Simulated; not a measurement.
Consider the formal exchange of groups at a B–C bond: `NBCCN` + `NC[SiH3]` → `NBC(N)[SiH3]` + `CCN`.

Calculated with an electronic-structure code (gas phase, PBE0-D4/def2-TZVP geometries, no zero-point term in ΔE). CCSD(T)/CBS adds triple-zeta CCSD(T) − MP2 to the extrapolated MP2 energy (def2 sets, frozen cores). DFT in def2-TZVPP. B3LYP here is the variant with VWN-RPA as its local correlation; programs differ in this. Each species was taken in one conformer, which may not be the lowest.

| level | ΔE (eV) |
| --- | --- |
| B3LYP-D4 | -0.10 |
| MP2/def2-QZVPP | -0.10 |

Q: What does CCSD(T)/CBS give? (Estimate.)

A: The calculation gave: -0.09 eV. The listed levels differ from it by -0.01, -0.01 eV.

Largest T1 diagnostic among the species: 0.012.

In def2-TZVPP, CCSD(T) changes the Hartree–Fock value by −0.07 eV (the triples alone add −0.02 eV) and MP2 changes it by −0.08 eV. The D4 term adds −0.03 eV with B3LYP and −0.02 eV with PBE0; it sums over pairs of atoms, weighted by their polarisabilities, and B3LYP, whose exchange is more repulsive, gets the larger term.

CCSD(T)/CBS has its own doubt, a few kJ/mol and more with outer-core shells, so smaller differences from it don't rank the levels.

Wall-clock times of runs on species here (10 to 14 atoms): PBE0-D4/def2-TZVPP single point (4 runs), 1.2 to 4 s each; CCSD(T)/def2-TZVPP single point (4 runs), 19 s to 5.3 min each. They ran on 2 to 4 threads of various Arm Neoverse and Intel Xeon processors (where recorded). Some hosts were shared, and the program was a development build.
